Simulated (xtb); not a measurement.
CH$_{3}$Se, charge -1, singlet, geometry from GFN2-xTB (a state made from the parent by changing its charge); GFN1-xTB run with xtb 6.7.1.

Input for xtb:
```
$ xtb mol.xyz --gfn 1 --chrg -1 --hess --json

# file mol.xyz
5

C     -1.51229623     0.01795864    -0.02121827
Se     0.43130455    -0.00512178     0.00605142
H     -1.85964116    -0.61033963    -0.83832476
H     -1.84943331     1.04165976    -0.16765882
H     -1.88150295    -0.36493157     0.92754498
```

**Question.** Predict the main parts of the log of this xtb run.

**Answer.** 
```
   ID    Z sym.   atoms
    1    6 C      1
    2   34 Se     2
    3    1 H      3-5

           -------------------------------------------------
          |                Calculation Setup                |
           -------------------------------------------------

           -------------------------------------------------
          |                 G F N 1 - x T B                 |
           -------------------------------------------------

          ...................................................
          :                      SETUP                      :
          :.................................................:
          :  # basis functions                  20          :
          :  # atomic orbitals                  19          :
          :  # shells                           11          :
          :  # electrons                        14          :
          :  # halogen bonds                     0          :
          :  max. iterations                   250          :
          :  Hamiltonian                  GFN1-xTB          :
          :  restarted?                      false          :
          :  GBSA solvation                  false          :
          :  PC potential                    false          :
          :  electronic temp.          300.0000000     K    :
          :  accuracy                    1.0000000          :
          :  -> integral cutoff          0.2500000E+02      :
          :  -> integral neglect         0.1000000E-07      :
          :  -> SCF convergence          0.1000000E-05 Eh   :
          :  -> wf. convergence          0.2000000E-04 e    :
          :  Broyden damping             0.4000000          :
          :  net charge                         -1          :
          :  unpaired electrons                  0          :
          ...................................................

 iter      E             dE          RMSdq      gap      omega  full diag
   1     -7.2658977 -0.726590E+01  0.687E+00    3.51       0.0  T
   2     -7.2685199 -0.262222E-02  0.415E+00    3.71       1.0  T
   3     -7.2688926 -0.372738E-03  0.541E-01    3.90       1.0  T
   4     -7.2689752 -0.825285E-04  0.443E-01    3.91       1.0  T
   5     -7.2692184 -0.243206E-03  0.118E-01    3.89       1.0  T
   6     -7.2692402 -0.218238E-04  0.521E-03    3.87       8.6  T
   7     -7.2692402 -0.360161E-07  0.171E-04    3.87     261.2  T
   8     -7.2692402 -0.166303E-10  0.971E-05    3.87     460.7  T

[...]
         :: total energy              -7.214698568314 Eh    ::
[...]
          :  imag. cutoff                  -20.0000000 cm⁻¹ :
          :.................................................:

    mode    ω/cm⁻¹     T·S(HO)/kcal·mol⁻¹    T·S(FR)/kcal·mol⁻¹   T·S(vib)
   ------------------------------------------------------------------------
   ------------------------------------------------------------------------

   temp. (K)  partition function   enthalpy   heat capacity  entropy
                                   cal/mol     cal/K/mol   cal/K/mol   J/K/mol
 298.15  VIB   1.08                  173.050      2.327      0.733
         ROT  0.242E+04              888.752      2.981     18.467
         INT  0.262E+04             1061.802      5.308     19.200
         TR   0.882E+27             1481.254      4.968     39.515
         TOT                        2543.0561    10.2762    58.7158   245.6669

       T/K    H(0)-H(T)+PV         H(T)/Eh          T*S/Eh         G(T)/Eh
   ------------------------------------------------------------------------
    298.15    0.405262E-02    0.399844E-01    0.278978E-01    0.120866E-01
   ------------------------------------------------------------------------

         :::::::::::::::::::::::::::::::::::::::::::::::::::::
         ::                  THERMODYNAMIC                  ::
         :::::::::::::::::::::::::::::::::::::::::::::::::::::
         :: total free energy          -7.202611974003 Eh   ::
         ::.................................................::
         :: total energy               -7.214698568327 Eh   ::
         :: zero point energy           0.035931744738 Eh   ::
         :: G(RRHO) w/o ZPVE           -0.023845150414 Eh   ::
         :: G(RRHO) contrib.            0.012086594324 Eh   ::
         :::::::::::::::::::::::::::::::::::::::::::::::::::::

           -------------------------------------------------
          | TOTAL ENERGY               -7.214698568327 Eh   |
          | TOTAL ENTHALPY             -7.174714205660 Eh   |
          | TOTAL FREE ENERGY          -7.202611974003 Eh   |
          | GRADIENT NORM               0.020328275906 Eh/α |
          | HOMO-LUMO GAP               3.869953438701 eV   |
           -------------------------------------------------
########################################################################
[WARNING] Runtime exception occurred
-1- hessian_numhess: Hessian on incompletely optimized geometry!
########################################################################

normal termination of xtb
```
